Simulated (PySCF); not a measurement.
BH3O2. Atoms are numbered in the order given.

```xyz
6

B     -0.4865     0.0013     0.0000
H     -1.6890     0.0573     0.0000
O      0.1010    -1.2307     0.0000
H      1.0735    -1.1670     0.0000
O      0.3064     1.1254     0.0000
H     -0.2117     1.9451     0.0000
```

Geometry optimised at PBE-D3(BJ)/def2-TZVP. One conformer was computed; it need not be the lowest.

Method: PBE/def2-TZVPD (PySCF).

Mulliken values depend strongly on the basis, most of all with diffuse functions as here. ESP charges are fitted to the potential on shells at 1.4 to 2.0 van der Waals radii. Atomic charges (e):

| atom | meta-Löwdin | IAO | ESP fit | Mulliken |
|---|---|---|---|---|
| B1 | 0.31 | 0.35 | ___ | 0.28 |
| H2 | -0.01 | -0.02 | ___ | -0.01 |
| O3 | -0.48 | -0.52 | ___ | -0.40 |
| H4 | 0.34 | 0.36 | ___ | 0.29 |
| O5 | -0.51 | -0.55 | ___ | -0.43 |
| H6 | 0.36 | 0.38 | ___ | 0.28 |

Problem. Fill in the missing entries. (The exact figures need the calculation; the answer reports its results.)

Solution. 
- B1, ESP fit: 0.50
- H2, ESP fit: -0.11
- O3, ESP fit: -0.61
- H4, ESP fit: 0.43
- O5, ESP fit: -0.61
- H6, ESP fit: 0.39
